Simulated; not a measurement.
Reactions of `[CH3][In]([CH3])[SeH]`.

Computed with an electronic-structure code on PBE0-D4/def2-TZVP structures; ΔE is electronic, products minus reactants. CCSD(T)/CBS adds triple-zeta CCSD(T) − MP2 to the extrapolated MP2 energy (def2 sets, frozen cores). This one scheme is used for every species, atoms too. For atomizations the MP2-based limit and the directly extrapolated one differ by several kJ/mol either way, and by 10 to 25 for some Ge, Se and Sn compounds, so smaller differences from it don't rank the levels. Functionals use def2-TZVPP. B3LYP here is the variant with VWN-RPA as its local correlation; programs differ in this. No spin–orbit coupling; open shells (•) take unrestricted orbitals. Spin–orbit coupling would lower the free atoms: a little for C; clearly for Se; strongly for In. Elements past krypton have def2 core potentials. Bonds to Br, In, Mg, Se are less sure, by a few kJ/mol each and by 10 to 20 or more in all where they break to atoms, as the def2 sets lack core-valence functions. Scalar relativity is left out up to krypton. Each species was taken in one conformer, which may not be the lowest.

```tsv
reaction	PBE-D4 (kJ/mol)	B3LYP-D4 (kJ/mol)	CCSD(T)/CBS(def2) (kJ/mol)
`[CH3][In]([CH3])[SeH]` + `[OH][Mg][Br]` → `C[O][Mg][Br]` + `[CH3][InH][SeH]`	79	76	89
`[CH3][In]([CH3])[SeH]` + `CC(N)=S` → `NC(=S)[SeH]` + trimethylindium	149	157	159
`[CH3][In]([CH3])[SeH]` + `CCC(C)CC` → `[CH3][InH][SeH]` + `CCC(C)C(C)C`	24	24	26
`[CH3][In]([CH3])[SeH]` + `C1[SiH2][SiH2]1` → `[SeH][SiH]1C[SiH2]1` + `[CH3][InH][CH3]`	62	67	70
`[CH3][In]([CH3])[SeH]` → `[CH2]` (triplet) + `[CH3][InH][SeH]`	466	452	465
`[CH3][In]([CH3])[SeH]` + `C[BH][AlH][OH]` → `[OH][AlH][BH][SeH]` + trimethylindium	37	47	39
`[CH3][In]([CH3])[SeH]` + `[CH3][Al]([NH2])[NH2]` → `C[CH2][Al]([NH2])[NH2]` + `[CH3][InH][SeH]`	42	42	49
`[CH3][In]([CH3])[SeH]` → 2 C• + 7 H• + In• + Se•	3615	3567	3605
`[CH3][In]([CH3])[SeH]` + `CC(F)F` → `CC(F)(F)[SeH]` + `[CH3][InH][CH3]`	177	184	190
`[CH3][In]([CH3])[SeH]` + NH₃ → `[CH3][In]([CH3])[NH2]` + H₂Se	110	110	108
```

Largest T1 diagnostic: 0.016, for `CC(N)=S`.

Wall-clock times of runs on species here (3 to 23 atoms): PBE-D4/def2-TZVPP single point (22 runs), 0.5 to 4.9 s each on 2 to 4 threads, plus one NVIDIA H100 GPU for 2 of the runs; PBE0-D4/def2-TZVP vibrational analysis (19 runs), 1.9 s to 6 min each on 2 to 4 threads. They ran on various AMD EPYC, Arm Neoverse and Intel Xeon processors (where recorded). Some hosts and some GPUs were shared, so the times are rough. The program was a development build.
